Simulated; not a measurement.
Ionisation of the seaborgium ion Sg2+, [Rn] 5f14 6d3 7s1, to [Rn] 5f14 6d3 as the strength of local exchange is varied. All-electron calculation, scalar-relativistic Kohn-Sham, Slater X-alpha exchange (alpha = 2/3 is LDA exchange), no correlation, spin-polarised, spherical densities, finite nucleus; open shells are filled with parallel spins first (spin-orbit coupling, left out, can overturn this in heavy ions); Fermi nuclear charge, rms radius 5.97 fm (estimated from 0.836 A^(1/3) + 0.57 fm). Program: a radial shooting solver on a logarithmic mesh with Libxc functionals.

alpha  E(Sg2+) (hartree)  exchange (hartree)  IE (eV)  -e of the level emptied (eV)  <r> of it (bohr)
0.641        -40400.2492           -560.5040   25.847                   21.923 (7s)             2.664
0.667        -40423.2445           -583.5845   26.147                   22.221 (7s)             2.652
0.83         -40567.7177           -728.8931   28.060                   24.130 (7s)             2.577
0.875        -40607.6973           -769.1948   28.598                   24.670 (7s)             2.557
0.953        -40677.0920           -839.2411   29.542                   25.619 (7s)             2.523

NIST Atomic Spectra Database: 25.8 +/- 0.5 eV (semi-empirical). The central value is not met in this range of alpha. Open shells are spherical and high-spin; term and fine-structure splittings are not resolved. Spin-orbit splitting is averaged out at the scalar-relativistic level.

Timing: 10 timed runs behind this took 0.32 to 0.34 s of wall time each (median 0.33 s), on one thread (processor not recorded).
